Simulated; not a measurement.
`C#C[Se]C` + H₂ → `C#C[SeH]` + CH₄ at 298.15 K and 1 bar (hydrogenolysis of the Se–C bond).

Computed with an electronic-structure code on PBE0-D4/def2-TZVP structures; ΔE is electronic, products minus reactants. CCSD(T)/CBS adds triple-zeta CCSD(T) − MP2 to the extrapolated MP2 energy (def2 sets, frozen cores). This one scheme is used for every species. For Se outer-core shells are correlated without core-valence functions, which leaves a few kJ/mol of doubt a bond. Scalar relativity is left out up to krypton. One conformer a species, not always the lowest.

```json
{"species": "`C#C[Se]C`", "CCSD(T)/CBS energy (Eh)": "-2517.18965", "H − E (kJ/mol)": "164.5", "S (J/(mol·K))": "316.9"}
{"species": "H₂", "CCSD(T)/CBS energy (Eh)": "-1.17544", "H − E (kJ/mol)": "35.1", "S (J/(mol·K))": "130.4"}
{"species": "`C#C[SeH]`", "CCSD(T)/CBS energy (Eh)": "-2477.92583", "H − E (kJ/mol)": "81.8", "S (J/(mol·K))": "276.8"}
{"species": "CH₄", "CCSD(T)/CBS energy (Eh)": "-40.46206", "H − E (kJ/mol)": "127.4", "S (J/(mol·K))": "186.2"}
```

H − E and S are ideal-gas, rigid-rotor, harmonic terms from PBE0-D4/def2-TZVP, for one conformer and one mirror image of each species. For small species the MP2-based limit differs from directly extrapolated CCSD(T) by up to some mEh (0.8 for H₂); such offsets cancel only in part. 1 Eh = 2625.50 kJ/mol, R = 8.31446 J/(mol·K).

Problem. By hand: ΔE, ΔH, ΔS and ΔG.

Solution. ΔE = (-2477.92583) + (-40.46206) − (-2517.18965) − (-1.17544) = -0.02280 Eh = -59.9 kJ/mol. Δ(H − E) = 81.8 + 127.4 − 164.5 − 35.1 = 9.6, so ΔH = -50.3 kJ/mol. ΔS = 276.8 + 186.2 − 316.9 − 130.4 = 15.7 J/(mol·K). ΔG = -50.3 − 298.15 × (15.7)/1000 = -55.0 kJ/mol.

Problem. By hand: the equilibrium constant, and the temperature at which ΔG would vanish if ΔH and ΔS stayed fixed.

Solution. log₁₀ K = −ΔG/(RT ln 10) = 9.6. ΔH and −TΔS have one sign here, so there is no such temperature.

ΔH outweighs TΔS. A doubt of 5 kJ/mol in ΔE shifts log₁₀ K by 0.9 here. Other conformers and mirror images would add mixing entropy, several J/(mol·K) or more a flexible species. These are equilibria of isolated gas molecules and say nothing of rates. Largest T1 diagnostic: 0.011 (customary marks: 0.02 for closed shells, 0.045 for open ones).

Wall times of runs on species here (2 to 8 atoms): PBE0-D4/def2-TZVP relaxation (4 runs), 0.15 to 24 s each; PBE0-D4/def2-TZVP vibrational analysis (4 runs), 0.15 s to 2.3 min each. They ran on 2 threads of AMD EPYC 7B13 or Arm Neoverse V1 (where recorded). Some hosts were shared with other jobs. The program was a development build.
